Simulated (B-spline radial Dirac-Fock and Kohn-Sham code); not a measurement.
## Ds¹⁰³⁺: scattering cross sections and density moments

System: the Ds¹⁰³⁺ ion in the configuration [He] 2s2 2p3 (predicted ground configuration).

The run's input, task.json:

```json
{"items": [{
  "Z": 110,
  "q": 103,
  "cfg": [[1, 0, 2], [2, 0, 2], [2, 1, 3]],
  "A": 282,
  "rrms": 6.0522,
  "do": ["scatter"],
  "s": [0.0, 0.05, 0.1, 0.15, 0.2, 0.25, 0.3, 0.35, 0.4, 0.45, 0.5, 0.6, 0.7, 0.8, 0.9, 1.0, 1.1, 1.2, 1.4, 1.6, 1.8, 2.0, 2.5, 3.0, 3.5, 4.0, 5.0, 6.0],
  "pz": [0, 0.1, 0.2, 0.3, 0.4, 0.5, 0.6, 0.8, 1.0, 1.2, 1.4, 1.6, 1.8, 2.0, 2.5, 3.0, 4.0, 5.0, 7.0, 10.0, 15.0, 20.0, 30.0, 40.0, 60.0, 100.0],
  "hv_scatter": [1000, 2000, 8047.8, 10000, 20000, 100000, 500000, 1000000]
}]}
```

Command: `python xray_run.py task.json out`

Model: Dirac-Fock orbitals of the configuration average with a finite nucleus. Program: an atomic code on a B-spline grid.

- Sum of ⟨r⟩: 0.2217 bohr
- Sum of ⟨r²⟩: 0.01042 bohr²
- Sum of ⟨1/r⟩: 559.24 per bohr
- Langevin diamagnetic susceptibility: -0.00825 × 10⁻⁶ cm³/mol
- Lamb shielding (α²/3)Σ⟨1/r⟩: 9927 ppm

Coherent scattering is the Thomson cross section weighted by f₀², without anomalous dispersion; incoherent scattering is Klein-Nishina weighted by S. The Lamb formula is the non-relativistic shielding expression. Electron correlation is left out. A dash stands where the photon energy is too low for the impulse approximation behind that column.

| hν (keV) | coherent (b) | incoherent (b) | incoherent per electron (b) |
| --- | --- | --- | --- |
| 1 | 32.59 | – | – |
| 2 | 32.59 | – | – |
| 8.0478 | 32.45 | – | – |
| 10 | 32.37 | – | – |
| 20 | 31.69 | – | – |
| 100 | 18.80 | – | – |
| 500 | 2.463 | 1.549 | 0.221 |
| 1000 | 0.7879 | 1.304 | 0.186 |

Incoherent scattering overtakes coherent scattering between 500 and 1000 keV.

Values without a named source are computed, but for edge energies of neutral atoms, which are taken from tables.
